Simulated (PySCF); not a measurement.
Compound: C₂H₄F₄PSi (doublet state).
Atom-mapped SMILES: `[F:1][CH:2][Si@@H:3]([PH2:4])[C:5]([F:6])([F:7])[F:8]` (hydrogens: H9 on C2; H10 on Si3; H11, H12 on P4)

Cartesian coordinates in Å at the GFN2-xTB level; atoms count from 1:
```
atom  x, y, z in Å
F1     0.4335    2.7334    1.0748
C2    -0.3601    1.7063    0.7547
Si3    0.3028    0.3141   -0.2576
P4     1.6773   -1.0914    0.8411
C5    -1.2635   -0.7997   -0.5729
F6    -0.9812   -2.1119   -0.4221
F7    -1.7497   -0.6676   -1.8204
F8    -2.2871   -0.5379    0.2607
H9    -1.3193    1.7748    1.2486
H10    0.7270    0.7552   -1.5933
H11    2.7884   -0.2628    0.7540
H12    2.0331   -1.8133   -0.2936
```

The hyperfine couplings belong to this conformer and change with its torsions.

The calculation used PySCF 2.14.0, UKS B3LYP, pcH-1 on C F H P Si, non-relativistic, mean-field spin-orbit, GIAO. Isolated species at its GFN2-xTB geometry (one conformer only). Couplings are sensitive to structure, and on GFN2-xTB geometries they can be far from those on DFT ones. Stability of the SCF solution: not tested.

Computed for the main isotopes (class means, splittings of 0.05 mT or more): g = 2.0041; F1 19F +154.8 MHz (5.52 mT); P4 31P +69.6 MHz (2.48 mT); H9 1H -59.1 MHz (2.11 mT); H10 1H +41.8 MHz (1.49 mT); H11/H12 1H +2.4 MHz (0.09 mT); F6/F7/F8 19F -1.8 MHz (0.06 mT); 192 first-order lines, 11.96 mT wide. Two of these splittings differ by less than 0.03 mT, so with lines wider than that fewer lines would be seen.

(1) What changes when 1H at H9 is replaced by 2H?

(2) Where do the 13C satellites of C2 appear, and how strong are they?

(3) Where do the 29Si satellites of Si3 appear, and how strong are they?

Answers

(1) At a fixed geometry a is proportional to g_N: 0.85744/5.58569 = 0.1535, so a goes from -59.1 to -9.1 MHz (0.323 mT). The spin goes from 1/2 to 1, so the 1:1 doublet becomes a 1:1:1 triplet. The spectrum then has 288 first-order lines over 10.50 mT.

(2) a = +93.5 MHz, or 3.33 mT in magnitude, and I = 1/2, so to first order each main line has two satellites, at ±1.67 mT. The isotope's abundance is about 1.07 %, shared among 2 lines, so each has 0.54 % of the main line's intensity.

(3) a = +46.5 MHz, or 1.66 mT in magnitude, and I = 1/2, so to first order each main line has two satellites, at ±0.83 mT. The isotope's abundance is about 4.7 %, shared among 2 lines, so each has 2.5 % of the main line's intensity.

Nuclei that the bonding pattern makes equivalent are averaged, as if the motion that swaps them (rotation, inversion, ring flip) were fast. The 1H value of +2.4 MHz is a mean of couplings from -2.9 to 7.8 MHz in this one geometry, not an average over conformers.

On Arm Neoverse V1, one thread, no GPU, shared host with 32 logical CPUs at a one-minute load of 20, this took 82 s of wall time (with the writing of density and orbital grids) and 0.92 GiB of memory at its peak.
